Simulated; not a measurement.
The gradient vanishes at this geometry of CH2F (point group C2v).

```xyz
4

C      0.0435     0.0002    -0.0867
F     -0.5598    -0.0001     1.1149
H     -0.6139    -0.0001    -0.9519
H      1.1302    -0.0001    -0.0763
```
Charge 0, spin multiplicity 2.

### Question
A frequency calculation with PBE/def2-TZVP, unrestricted as run follows. What does it show?

### Answer
First-order saddle, 340i cm⁻¹. Modes (cm⁻¹): 340i, 1120, 1166, 1417, 3088, 3252. The lowest imaginary mode moves mainly H4, H3. Stepping along it and relaxing lowers the energy by 0.15 kcal/mol: the bonds are kept, the planar radical becomes slightly pyramidal at carbon, and the point group is then Cs (minimum). At the final point <S²> = 0.75.
